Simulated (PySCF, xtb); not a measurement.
Al(H)2(NEtMe) (C₃H₁₀AlN), SMILES CC[N](C)[AlH2]. The values are those of a single conformer.

Harmonic wavenumbers (cm⁻¹) from GFN2-xTB run with xtb 6.7.1 at its own minimum, in rising order: 60, 84, 117, 183, 216, 261, 331, 418, 453, 586, 617, 798, 824, 928, 1020, 1064, 1076, 1106, 1181, 1214, 1291, 1329, 1397, 1404, 1456, 1472, 1490, 1500, 1501, 1797, 1801, 2871, 2882, 2899, 2931, 2956, 3020, 3036, 3042.

Task: What does B3LYP-D3(BJ)/def2-SVP in PySCF 2.14.0 give at its own minimum? (Estimate from the structure and the level; the computed values follow.)

Result: 77, 185, 206, 227, 262, 280, 370, 444, 548, 585, 647, 779, 801, 918, 1038, 1078, 1105, 1142, 1212, 1250, 1346, 1376, 1398, 1444, 1455, 1460, 1469, 1484, 1494, 1938, 1945, 2968, 2972, 3024, 3030, 3057, 3100, 3111, 3116. Paired by order, the mean absolute difference is 50 cm⁻¹ and the zero-point energies are 75.2 and 77.7 kcal/mol.
